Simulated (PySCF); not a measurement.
## Substituent effects on chemical shifts

Parent skeleton `[CH2:1]=[C:2]([CH2:3][CH2:4][F:5])[SiH2:6][OH:7]`; one hydrogen on atom 1 is replaced by X. Hydrogens on one atom are averaged.

PySCF 2.14 calculation with GFN2-xTB geometry and σ from GIAO-PBE0/pcSseg-1; non-relativistic, one computed conformer, equivalent nuclei averaged, isolated molecule.

Scale: TMS for 13C (σ = 186.93 ppm), 29Si (σ = 349.16 ppm), 1H (σ = 31.72 ppm); 19F (σ = 170.95 ppm) vs CFCl3; H2O for 17O (σ = 336.08 ppm) (reference shieldings calculated alike).

Parent (X = H): C1 137.3, C2 160.1, C3 45.6, C4 92.0, F5 -243.8, Si6 -21.3, O7 21.9, H(C1) 5.98, H(C3) 2.57 ppm. Effects are Δδ = δ(X) − δ(H), positive for deshielding.

Known members:
```tsv
X	C1	C2	C3	C4	F5	Si6	O7	H(C1)	H(C3)
CH2SiH3	+15.4	-16.5	-0.7	+1.3	-5.2	-9.8	-2.7	+0.60	-0.14
```

Four more derivatives gave (Δδ, ppm):
```tsv
compound	C1	C2	C3	C4	F5	Si6	O7	H(C1)	H(C3)
1	+16.8	-19.9	-10.7	-5.2	+0.9	-13.6	-14.6	+0.52	-0.35
2	+23.5	-17.8	-0.4	+1.0	-7.4	-5.8	-0.1	-0.29	-0.14
3	+16.5	-31.9	-7.5	-2.0	-0.9	-6.0	+0.8	+0.85	-0.28
4	+9.6	-10.0	-8.9	+0.1	+0.8	-9.3	-1.9	+0.30	+0.35
```

Task: Their substituents are CH2F, OSiH3, cPr, isopropenyl. Which is which?

Result: 1: X = CH2F (O[SiH2]/C(=C/CF)CCF); 2: X = cPr (O[SiH2]/C(=C\C1CC1)CCF); 3: X = OSiH3 (O[SiH2]/C(=C\O[SiH3])CCF); 4: X = isopropenyl (C=C(C)/C=C(\CCF)[SiH2]O).

Unscaled 19F shifts against computed CFCl3 carry errors that often reach 10 to 50 ppm. Experimental scales use liquid or dissolved standards, which lie at an offset from isolated H2O (liquid H2O: subtract about 36 ppm).

Time and hardware: 6 timed runs behind this (PBE0/pcSseg-1 NMR shielding; inputs of 16 to 23 atoms) took 28 to 58 s of wall time each (median 46 s), on one thread of Arm Neoverse V1. The hosts were shared with other jobs.
